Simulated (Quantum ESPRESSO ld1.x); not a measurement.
Values are calculated unless marked as measured or tabulated.
Species: Am+. Configuration: [Rn] 5f7 7s1.

Level of theory: scalar-relativistic Kohn-Sham, rPW86 exchange with PBE correlation, spin-unpolarised, spherical densities, point nucleus (ld1.x of Quantum ESPRESSO 7.5).

Energy parts (eV):
part                      energy
total                  -827066.3
kinetic                 988597.0
electron-nucleus      -2107662.7
Hartree                 305719.3
exchange-correlation    -13719.9

Orbitals (lengths in bohr, moments of r in powers of bohr; <r^-3> diverges for s and p1/2; r(max) is where P^2 peaks):
orbital  occ.  eigenvalue (eV)  <r^-3>      <r>    r(max)
1s          2          -125701       -  0.01298  0.007637
2s          2         -23795.9       -  0.05450   0.04586
2p          6         -19513.3   54590  0.05131   0.03961
3s          2         -6074.46       -   0.1407    0.1301
3p          6         -4895.54   13410   0.1458    0.1338
3d         10         -3928.97    1444   0.1329    0.1096
4s          2         -1581.60       -   0.3037    0.2893
4p          6         -1197.37    3585   0.3286    0.3110
4d         10         -829.697   354.1   0.3404    0.3137
4f         14         -446.731   80.25   0.3338    0.2712
5s          2         -359.354       -   0.6263    0.5968
5p          6         -239.223   873.6   0.7068    0.6649
5d         10         -117.571   71.27   0.8241    0.7466
6s          2         -56.9582       -    1.387     1.265
6p          6         -29.1120   130.8    1.747     1.529
7s          1          -9.2648       -    3.692     3.244
5f          7          -8.8096   7.188    1.349    0.9548

The highest occupied level is 5f at -8.810 eV. The density falls to 0.001 e/bohr^3 at r = 4.53 bohr. For comparison, the ionisation energy in NIST's Atomic Spectra Database is 11.7 eV (semi-empirical). In exact Kohn-Sham theory the highest level is minus the ionisation energy, but local and semilocal functionals leave it too shallow, through self-interaction and a potential that decays too fast; potentials with the right tail come closer. Summed over all electrons, <r^2> = 72.88 bohr^2, which gives a Langevin (diamagnetic) susceptibility term of -57.7 x 10^-6 cm^3/mol.

Beside tabulated values, note that spin-unpolarised runs miss the spin-polarisation part of the exchange energy of open shells, and scalar-relativistic runs lack spin-orbit coupling.

The run behind this took 0.84 s of wall time on one thread (processor not recorded).
